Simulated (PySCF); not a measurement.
Compound: C₄H₁₀N₂O₂Si.
Structure used (GFN2-xTB), in Å, numbered top down from 1:
```
atom  x, y, z in Å
C1    -2.1254   -1.5217   -0.0460
C2    -1.8663   -0.2166   -0.1295
C3    -2.9471    0.7885   -0.0721
N4    -2.8056    2.0367   -0.1134
O5    -0.6462    0.3219   -0.2675
Si6    0.8317   -0.3378   -0.1982
N7     1.1149   -0.9213    1.3993
O8     1.7095    0.9753   -0.5189
C9     3.0966    1.0608   -0.5294
H10   -3.1347   -1.8749    0.0527
H11   -1.3420   -2.2559   -0.0877
H12   -3.9551    0.3959    0.0183
H13   -1.8293    2.3270   -0.1965
H14    1.0136   -1.3453   -1.2488
H15    0.4287   -1.5025    1.8503
H16    2.0402   -1.1949    1.6834
H17    3.3728    2.0782   -0.8068
H18    3.5251    0.3628   -1.2531
H19    3.5088    0.8328    0.4564
```

Mulliken charges (e) from the PBE0/pcSseg-1 density (PySCF), one withheld:

```
atom       bonded to   charge
  C1      C2 H10 H11  -0.1710
  C2        C1 C3 O5        ?
  C3       C2 N4 H12  +0.0490
  N4          C3 H13  -0.3191
  O5          C2 Si6  -0.5960
 Si6    O5 N7 O8 H14  +1.0945
  N7     Si6 H15 H16  -0.6473
  O8          Si6 C9  -0.6070
  C9  O8 H17 H18 H19  -0.0135
 H10              C1  +0.1278
 H11              C1  +0.1237
 H12              C3  +0.1004
 H13              N4  +0.1800
 H14             Si6  -0.1544
 H15              N7  +0.1994
 H16              N7  +0.1927
 H17              C9  +0.1250
 H18              C9  +0.0968
 H19              C9  +0.0934
```

(1) What is the charge on C2?

(2) Add each hydrogen's charge to the atom that carries it.

(3) Across which bond do the charges differ most?

(4) Take the bonds between elements whose Pauling electronegativities differ by more than 0.25. In how many does the more electronegative atom carry the lower charge?

(5) How much positive and how much negative charge does this set hold in all?

## Answers

(1) The charges add up to the total charge, 0. The others sum to -0.1256, which leaves +0.1256 e for C2 (vinylic carbon bearing oxygen).

(2) C1 +0.0805, C3 +0.1494, N4 -0.1391, Si6 +0.9401, N7 -0.2552, C9 +0.3017. Atoms without hydrogen keep their charges.

(3) Si6–N7: +1.0945 on Si6 against -0.6473 on N7, a difference of 1.7418 e. The lower charge is on the more electronegative element of the two (Pauling values: N 3.04, Si 1.90).

(4) In 16 of 16.

(5) +2.5083 e on 12 atoms and -2.5083 e on 7.

The Mulliken scheme gives each basis function's population to the atom it is centred on and halves the overlap population of two atoms between them. One conformer (not necessarily the lowest) at the GFN2-xTB geometry, without solvent, vibrations or thermal averaging.

Cost: the PBE0/pcSseg-1 NMR shielding run behind this (19 atoms in its input) took 53 s (wall time) on one thread of Arm Neoverse V1, with a peak memory of 0.93 GiB. The host was shared with other jobs, which can slow a run.
